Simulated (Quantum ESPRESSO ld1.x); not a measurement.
Species: Am46+. Configuration: [Kr] 4d10 4f3 (the NIST ground configuration). Calculated with ld1.x of Quantum ESPRESSO 7.5: scalar-relativistic Kohn-Sham, LDA (Slater exchange, VWN5 correlation), spin-polarised, spherical densities, point nucleus; open shells are filled with parallel spins first.

Normalised radial functions P(r) = r R(r), r in bohr:

r,4s down,4f down
0.0007572,0.2926,0.0000
0.001085,0.3641,0.0000
0.001556,0.4448,0.0000
0.00223,0.5282,0.0000
0.003196,0.6007,0.0000
0.004544,0.6367,0.0000
0.006514,0.5988,0.0001
0.009336,0.4344,0.0004
0.01338,0.1013,0.0016
0.01918,-0.3794,0.0057
0.02749,-0.8369,0.0193
0.0394,-0.9067,0.0610
0.05648,-0.2346,0.1758
0.08095,0.9263,0.4456
0.116,1.3131,0.9501
0.165,-0.0668,1.5954
0.2365,-1.9481,2.0043
0.339,-1.9549,1.6769
0.4858,-0.7119,0.8055
0.6964,-0.0838,0.1745
0.9981,-0.0022,0.0119

4s down: eigenvalue -3422.8 eV, 3 radial nodes at r = 0.0145, 0.0610, 0.163 bohr, <r> = 0.290 bohr, 90 % of the charge inside 0.412 bohr. 4f down (empty): eigenvalue -2282.8 eV, 0 radial nodes, <r> = 0.287 bohr, 90 % of the charge inside 0.429 bohr.

Run time: the run behind this took 0.98 s of wall time on one thread (processor not recorded).
